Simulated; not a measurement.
A geometry optimisation was started from the structure below. H6S2Si2, drawn as [SiH3]S[SiH2]S.

```xyz
10

S      0.5300     0.0629     1.4848
Si    -1.1613    -0.6917     0.3929
S     -2.0372     0.8798    -0.7798
Si     1.7457     0.2340    -0.2789
H     -0.7489    -1.7989    -0.4833
H     -2.1634    -1.1881     1.3474
H     -2.2541     1.6767     0.3595
H      3.0794     0.7257     0.0970
H      1.1304     1.1823    -1.2193
H      1.8792    -1.0827    -0.9203
```
Charge 0, spin multiplicity 1.

Where does a relaxation with PBE0/def2-TZVP, restricted take it?

After 20 energy evaluations the energy has fallen by 3.39 kcal/mol and the intended bonds are there. The end point (C1): minimum.

Final geometry:
Bonds (Å): S1–Si2 2.131, S1–Si4 2.145, Si2–S3 2.135, Si2–H5 1.482, Si2–H6 1.482, S3–H7 1.344, Si4–H8 1.483, Si4–H9 1.482, Si4–H10 1.485; angles (°): Si2–S1–Si4 98.6, S1–Si2–S3 114.1, S1–Si2–H5 111.7, S1–Si2–H6 104.7, S3–Si2–H5 103.4, S3–Si2–H6 112.0, H5–Si2–H6 111.1, Si2–S3–H7 94.6, S1–Si4–H8 105.8, S1–Si4–H9 111.4, S1–Si4–H10 110.1, H8–Si4–H9 109.6, H8–Si4–H10 110.2, H9–Si4–H10 109.8.

Bonds are judged by distance (1.2 times the sum of covalent radii, 1.32 for bridging hydrogen, 1.5 where pieces are held stiffly; atoms across a flat four-ring of two O, N, S or halogen bridges, and doubly bridged s-block atoms, are not joined).
